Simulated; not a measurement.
Species: CNS, SMILES `N#C[S+]` (charge 1, multiplicity 1).

**Question.** Give a relaxed geometry from the program with B3LYP-D3(BJ)/def2-TZVP.

**Answer.** The relaxation ends at an essentially linear structure. This is the closed-shell singlet; the ground state of NCS+ is a triplet.
Z-matrix (Å, degrees):
```
C
N 1 1.2012
S 1 1.5818 2 179.83
```
